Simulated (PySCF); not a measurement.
Work out the structure from these simulated measurements.

Formula: C7H12F; charge +1.

- NMR, other nuclei: isotropic shieldings of nuclei other than C and H, by class: 386 (1 F) ppm [GIAO PBE0/pcSseg-1]
- Rotational structure: rotational constants A, B, C: 3.795, 1.380, 1.124 GHz [GFN2-xTB]
- 1H NMR: chemical shifts (computed TMS as zero) by class: 6.83 (2 H), 4.34 (4 H), 2.72 (4 H), 1.99 (2 H) ppm [GIAO PBE0/pcSseg-1]
- 13C NMR: chemical shifts (computed TMS as zero) by class: 354.5 (1 C), 101.0 (1 C), 60.8 (2 C), 33.0 (2 C), 26.3 (1 C) ppm [GIAO PBE0/pcSseg-1]
- Polarisability: 77.2 au [PBE0/def2-SVPD]
- UV, strongest line: among the 6 lowest singlet transitions: S6 at 5.70 eV (218 nm, f = 0.075) [TDDFT PBE0/def2-SVPD]
- UV, first state: lowest singlet excitation: 3.93 eV (316 nm, f = 0.000) [TDDFT PBE0/def2-SVPD]
- Triplet: lowest triplet excitation (Tamm–Dancoff): 3.73 eV [TDA PBE0/def2-SVPD]

The electronic properties come from PySCF, for the isolated species, density fitting. Levels stand in brackets. One conformer (not necessarily the lowest) at the GFN2-xTB geometry, without solvent, vibrations or thermal averaging. NMR classes are plain means over equivalent atoms (diastereotopic ones count apart unless rotation or inversion swaps them), as if these changed places fast.

Q: Give a SMILES that accounts for the data.

A: Numbering: `[F:1][CH2:2][C+:3]1[CH2:4][CH2:5][CH2:6][CH2:7][CH2:8]1`. 7 carbons fall into 5 classes; from least to most shielded: formal carbocation centre [C3] (354.5 ppm), sp3 C–F carbon [C2] (101.0 ppm), ring CH2 carbon [C4/C8] (60.8 ppm, 2 C, up to 7.9 ppm apart in this geometry), ring CH2 carbon [C5/C7] (33.0 ppm, 2 C, up to 5.6 ppm apart in this geometry), ring CH2 carbon [C6] (26.3 ppm). Hydrogen classes from least to most shielded: 2 H on an sp3 C–F carbon, C2 (6.83 ppm), 4 H on 2 ring CH2 carbons, C4/C8 (4.34 ppm, a mean of values up to 1.2 ppm apart in this geometry), 4 H on 2 ring CH2 carbons, C5/C7 (2.72 ppm, a mean of values up to 1.5 ppm apart in this geometry), 2 H on a ring CH2 carbon, C6 (1.99 ppm, a mean of values up to 1.5 ppm apart in this geometry). The other shieldings belong to: 386 ppm, alkyl fluorine [F1]. S1 is mainly HOMO→LUMO (weight 0.94); the largest Löwdin shares of the orbital it empties are 0.22 on a ring CH2 carbon, 0.15 on a ring CH2 carbon, 0.12 on a methylene hydrogen and 0.10 on a ring CH2 carbon, of the orbital it fills 0.48 on the formal carbocation centre, 0.09 on a ring CH2 carbon, 0.08 on a ring CH2 carbon and 0.08 on the sp3 C–F carbon. The optimised geometry has point group C1 and is an asymmetric top. Structure: `FC[C+]1CCCCC1`. Computed isomers that give other values at the same levels: `C=C[C+](CF)CCC` (13C chemical shifts (computed TMS as zero) by class: 275.1 (1 C), 185.6 (1 C), 140.6 (1 C), 95.7 (1 C), 54.1 (1 C), 50.9 (1 C), 23.9 (1 C) ppm); `C[C+](CCF)C1CC1` (13C chemical shifts (computed TMS as zero) by class: 307.9 (1 C), 88.4 (1 C), 63.9 (1 C), 54.0 (2 C), 51.9 (1 C), 42.9 (1 C) ppm); `C[CH+]/C(CC)=C(\C)F` (13C chemical shifts (computed TMS as zero) by class: 232.7 (1 C), 224.6 (1 C), 152.2 (1 C), 32.2 (1 C), 24.6 (1 C), 22.8 (1 C), 17.0 (1 C) ppm). The assignments are read from this structure; whether some other isomer fits the data as well wasn't checked.

Wall times with 20 atoms in the input: PBE0/pcSseg-1 NMR shielding (4 runs), 30 to 45 s each; TDDFT PBE0/def2-SVPD, 46 s. They ran on one thread of various Arm Neoverse and Intel Xeon processors (where recorded). The times give a sense of scale, and aren't a controlled comparison. Some hosts were shared with other jobs.
